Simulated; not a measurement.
All-electron atom: Pb3+ in [Kr] 4d10 4f14 5s2 5p5.5 5d10 6s1 5f0.5 (fractional occupations, a model configuration).

All-electron calculation, Dirac Kohn-Sham, PBE, spin-unpolarised, spherical densities, point nucleus; open shells fill j = l - 1/2 first. Program: a radial shooting solver on a logarithmic mesh with Libxc functionals.

Energy parts (Ry):
total: -41849.5920
kinetic: 48734.4154
electron-nucleus: -105750.7735
Hartree: 15944.9990
exchange-correlation: -778.2328

Orbitals (lengths in bohr, moments of r in powers of bohr; <r^-3> diverges for s and p1/2; r(90%) holds 90 % of the orbital's charge):
| orbital | occ. | eigenvalue (Ry) | r(90%) | <r^-3> | <r^4> | small-component weight |
|---|---|---|---|---|---|---|
| 1s1/2 | 2 | -6469.128 | 0.0294 | - | 3.532e-07 | 9.80e-02 |
| 2s1/2 | 2 | -1158.129 | 0.105 | - | 0.00005064 | 2.26e-02 |
| 2p1/2 | 2 | -1112.127 | 0.0918 | - | 0.00002987 | 2.27e-02 |
| 2p3/2 | 4 | -951.1627 | 0.104 | 23390 | 0.00004820 | 1.99e-02 |
| 3s1/2 | 2 | -279.9049 | 0.256 | - | 0.001829 | 7.60e-03 |
| 3p1/2 | 2 | -259.1807 | 0.248 | - | 0.001585 | 7.54e-03 |
| 3p3/2 | 4 | -223.2657 | 0.270 | 5523 | 0.002253 | 6.75e-03 |
| 3d3/2 | 4 | -189.2735 | 0.244 | 969.3 | 0.001477 | 6.63e-03 |
| 3d5/2 | 6 | -181.6328 | 0.251 | 791.2 | 0.001640 | 6.42e-03 |
| 4s1/2 | 2 | -65.33274 | 0.551 | - | 0.04005 | 2.62e-03 |
| 4p1/2 | 2 | -56.36788 | 0.559 | - | 0.04226 | 2.52e-03 |
| 4p3/2 | 4 | -47.57565 | 0.608 | 1358 | 0.05915 | 2.21e-03 |
| 4d3/2 | 4 | -32.99352 | 0.632 | 216.3 | 0.06826 | 2.01e-03 |
| 4d5/2 | 6 | -31.35265 | 0.648 | 172.4 | 0.07542 | 1.93e-03 |
| 5s1/2 | 2 | -13.04939 | 1.21 | - | 0.9496 | 7.07e-04 |
| 4f5/2 | 6 | -12.47676 | 0.715 | 37.92 | 0.1151 | 1.57e-03 |
| 4f7/2 | 8 | -12.10654 | 0.725 | 35.92 | 0.1217 | 1.54e-03 |
| 5p1/2 | 2 | -9.98275 | 1.31 | - | 1.278 | 6.20e-04 |
| 5p3/2 | 3.5 | -8.32201 | 1.44 | 253.0 | 1.865 | 5.25e-04 |
| 5d3/2 | 4 | -4.05304 | 1.84 | 27.47 | 4.980 | 3.45e-04 |
| 5d5/2 | 6 | -3.84968 | 1.90 | 21.41 | 5.666 | 3.25e-04 |
| 6s1/2 | 1 | -2.92704 | 2.94 | - | 32.16 | 1.35e-04 |
| 5f5/2 | 0.5 | -0.86750 | 5.63 | 0.3356 | 402.4 | 3.49e-05 |
| 5f7/2 | 0 | -0.86468 | 5.66 | 0.3175 | 410.9 | 3.41e-05 |

The highest occupied level is 5f5/2 at -11.803 eV. The density falls to 0.001 e/bohr^3 at r = 3.74 bohr. Summed over all electrons, <r^2> = 45.66 bohr^2, which gives a Langevin (diamagnetic) susceptibility term of -36.2 x 10^-6 cm^3/mol.

Cost: the calculation behind this took 0.23 s (wall time) on one thread (processor not recorded).
